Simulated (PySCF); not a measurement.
Geometry (Å), atoms numbered from 1 in this order:
```xyz
26

W    -0.052   -0.049   -1.651
C     0.016    0.022    0.615
N    -0.770    0.746    1.460
C    -1.832    1.642    1.058
C    -0.440    0.524    2.780
C     0.583   -0.365    2.777
N     0.847   -0.655    1.456
C     1.885   -1.576    1.049
H    -2.622    1.097    0.527
H    -2.261    2.102    1.956
H    -1.446    2.435    0.406
H    -0.957    1.011    3.602
H     1.142   -0.807    3.596
H     2.623   -1.074    0.411
H     2.391   -1.953    1.946
H     1.461   -2.425    0.499
C    -0.113   -0.119   -3.675
O    -0.146   -0.159   -4.825
C     1.994    0.105   -1.785
O     3.133    0.191   -1.905
C    -2.103   -0.199   -1.652
O    -3.248   -0.280   -1.699
C    -0.177    1.999   -1.776
O    -0.250    3.141   -1.885
C     0.067   -2.102   -1.640
O     0.132   -3.248   -1.675
```

- PBE0-D3(BJ)/def2-SVP geometry
- shieldings: GIAO KT2/pcSseg-1 (def2-TZVP on W)
- program: PySCF 2.14.0 with density-fitted response routines
- one averaged value for each set of equivalent atoms, no solvent, scalar relativity only through the core potential, one conformer

Referencing at the same level of theory: ¹³C (σref 183.22) and ¹H (σref 31.18) vs TMS; NH3 for ¹⁵N (σref 264.30); H2O for ¹⁷O (σref 330.66).

```tsv
atoms	nucleus	count	δ (ppm)
C17	¹³C	1	197.4
C5/C6	¹³C	2	?
C2	¹³C	1	180.6
O18	¹⁷O	1	399.1
C4/C8	¹³C	2	?
O20/O22/O24/O26	¹⁷O	4	388.3
H12/H13	¹H	2	6.59
H9/H10/H11/H14/H15/H16	¹H	6	?
N3/N7	¹⁵N	2	207.0
C19/C21/C23/C25	¹³C	4	194.0
```

**Question.** Fill in the missing shifts.

**Answer.** 
- C5/C6: 116.9 ppm, carbon bonded to C, N, H
- C4/C8: 41.4 ppm, carbon bonded to N, 3 H
- H9/H10/H11/H14/H15/H16: 3.83 ppm, hydrogen on a carbon bonded to N

W is described by an effective core potential, so it has no shielding of its own here; spin–orbit effects on the atoms bonded to it, which can be large, are absent, and the values of these neighbours are rough. Shifts are as computed, not scaled to solution data. Of 1313 compounds with measured shifts, 239 miss one by over three times the rms of a fit or turn the order of signals round; such compounds aren't used in these exercises. Unscaled 17O shifts of doubly bonded oxygen tend to come out too high, by tens of ppm or more. Experimental scales use liquid or dissolved standards, which lie at an offset from isolated NH3 (liquid NH3: subtract about 20 ppm) and H2O (liquid H2O: subtract about 36 ppm). Unscaled 15N shifts of sp2 nitrogen come out 20 to 40 ppm too high even then.

Timing: the KT2/pcSseg-1 W:def2-TZVP NMR shielding run behind this (26 atoms in its input) needed 93 s of wall time on 2 threads of Intel Xeon 6975P-C, with a peak memory of 3.4 GiB. The host was shared, so the time is rough.
